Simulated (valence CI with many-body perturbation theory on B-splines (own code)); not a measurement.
Values are calculated unless marked as measured or tabulated.
## Basis-set convergence for Pa⁸⁵⁺

Method: relativistic CI+MBPT: four valence electrons over a frozen Dirac-Fock core [He], radial functions for each j: 9 s, 9 p, 8 d, 6 f, 3 g, 1 h, with the one-electron correlation potential Σ1 (screened to all orders), the two-electron term Σ2, the three-electron term Σ3, Breit, model QED; selected single and double excitations, second order for the rest, scaled by the run's own slope (own B-spline code, finite nucleus).

The last digits are not significant, and no measured levels were compared; by estimate large intervals hold to a few tenths of a per cent, small ones and those within an open d or f shell to about a per cent.

The reference run has the lowest level (2s^2 2p1/2^2) J=0 and an ionisation energy of 30230.8 eV. Its largest variational space holds 20000 state functions.

Levels are named by their leading jj configuration (3d3/2^4 stands for four electrons in 3d with j = 3/2), which in mixed levels can hold well under half, so a name can repeat and another be missing. Letters in brackets count levels of one name in rising energy.

Changed runs:
A. basis 6 s, 6 p, 5 d, 3 f, 1 g
B. basis 5 s, 5 p, 4 d, 2 f

Excitation energies of the reference run in eV, and shifts in cm⁻¹:

| Level | Reference | A | B |
| --- | --- | --- | --- |
| (2s^2 2p1/2 2p3/2) J=1 | 3779.4 | +434 | +165 |
| (2s^2 2p1/2 2p3/2) J=2 | 3796.1 | +657 | +649 |
| (2s 2p1/2^2 2p3/2) J=2 | 4212.6 | +220 | -457 |
| (2s 2p1/2^2 2p3/2) J=1 | 4330.3 | +252 | -124 |
| (2s^2 2p3/2^2) J=2 | 7622.6 | +788 | +460 |
| (2s^2 2p3/2^2) J=0 | 7708.6 | +630 | +483 |
| (2s 2p1/2 2p3/2^2) J=2 [a] | 7958.4 | +379 | -645 |
| (2s 2p1/2 2p3/2^2) J=3 | 8004.8 | +904 | +293 |
| (2s 2p1/2 2p3/2^2) J=0 | 8100.6 | +228 | -430 |
| (2s 2p1/2 2p3/2^2) J=1 [a] | 8130.2 | +674 | +89 |
| (2s 2p1/2 2p3/2^2) J=2 [b] | 8135.4 | +819 | +501 |
| (2s 2p1/2 2p3/2^2) J=1 [b] | 8142.2 | +617 | +102 |
| Ionisation energy (eV) | 30230.8 | +0.081 | -0.015 |

Run times: 3 timed runs behind this needed 8 to 29 s of wall time each, on one thread of Arm Neoverse N1. The hosts were shared, so the times are rough.
